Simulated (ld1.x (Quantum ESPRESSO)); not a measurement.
**Which change was made? (Np, ultrasoft)**

ld1.x (Quantum ESPRESSO) 7.5 input, shortened:

```
&input
   title='Np', zed=93., rel=1, dft='PBE', iswitch=3,
   config='[Rn] 5f4 6d1 7s2 7p0'
 /
 &inputp
   pseudotype=3, tm=.true., lloc=-2, rcloc=2.80,
   nlcc=.true., new_core_ps=.true.,
   which_augfun='PSQ', rmatch_augfun=0.95
 /
8
6S  1  0   2.00   0.00  1.80  2.50  0.0
7S  2  0   2.00   0.00  1.80  2.50  0.0
6P  2  1   6.00   0.00  2.30  2.85  0.0
7P  3  1   0.00   0.00  2.30  2.85  0.0
6D  3  2   1.00   0.00  2.45  3.00  0.0
6D  3  2   0.00   3.45  2.45  3.00  0.0
5F  4  3   4.00   0.00  1.05  1.15  0.0
5F  4  3   0.00   0.80  1.05  1.15  0.0
 &test
   configts(1)='5f4 6s2 6p6 6d1 7s2 7p0'
 /
```

Cutoffs, loose and tight: the cutoffs (Ry, on a coarse ladder) from which the occupation-weighted sum of valence levels, in a spherical-Bessel basis at the reference potential, stays within 10 and 1 mRy of its value at 400 Ry. They do not see the model core or the augmentation charge, which bear on the density cutoff. Test errors are all-electron minus pseudo excitation energies from the reference, over the configurations 5f4 6s2 6p6 6d1 7s1 7p0; 5f4 6s2 6p6 6d1 7s0 7p0; 5f4 6s2 6p6 6d0 7s0 7p0; 5f4 6s2 6p6 6d1 7s0 7p1; 5f4 6s2 6p6 6d1 7s0 7p2; 5f4 6s2 6p6 6d1 7s1.5 7p0; 5f3 6s2 6p6 6d1 7s2 7p0; variants that change the core or the reference have their own tests. The largest error is taken over the tests solved by every variant that gives reliable tests at all: 5f4 6s2 6p6 6d0 7s0 7p0; 5f4 6s2 6p6 6d1 7s0 7p0; 5f4 6s2 6p6 6d1 7s0 7p1; 5f4 6s2 6p6 6d1 7s0 7p2; 5f4 6s2 6p6 6d1 7s1 7p0; 5f4 6s2 6p6 6d1 7s1.5 7p0.

The base gives: outcome: generated; cutoff, loose: 100 Ry; cutoff, tight: 180 Ry; bound ghosts: none; largest test error (meV): -31.

Task: After one change the result is: outcome: failed: find_q: problem finding q. Which change was it?
A. local potential all-electron potential smoothed inside 1.60 bohr (lloc = -1)
B. reference 5f4 6s2 6p6 6d1 7s1 7p1
C. core [Rn], valence charge 7; reference 5f4 6d1 7s2 7p0; waves now 7s (bound): rcut 2.15, rcutus 2.80 bohr; 7s channel at 0.45 Ry: rcut 2.15, rcutus 2.80 bohr; 7p (bound): rcut 3.90, rcutus 4.25 bohr; 7p channel at 2.45 Ry: rcut 3.90, rcutus 4.25 bohr; 6d (bound): rcut 1.75, rcutus 2.40 bohr; 6d channel at 3.45 Ry: rcut 1.75, rcutus 2.40 bohr; 5f (bound): rcut 0.45, rcutus 0.50 bohr; 5f channel at 0.8 Ry: rcut 0.45, rcutus 0.50 bohr; local potential all-electron potential smoothed inside 2.40 bohr (lloc = -2); core correction a·sin(br)/r model core inside 0.50 bohr; augmentation PSQ, radius 0.40 bohr

Result: C. The others give: reference 5f4 6s2 6p6 6d1 7s1 7p1 → outcome: generated; cutoff, loose: 100 Ry; cutoff, tight: 160 Ry; bound ghosts: none; largest test error (meV): -13 | local potential all-electron potential smoothed inside 1.60 bohr (lloc = -1) → outcome: generated, overlap not positive; bound ghosts: s (p not tested, overlap not positive); largest test error (meV): -13.

Run times: 4 timed runs behind this (1 unconverged or failed) lasted 0.17 to 3.9 s of wall time each, on one thread (processor not recorded).
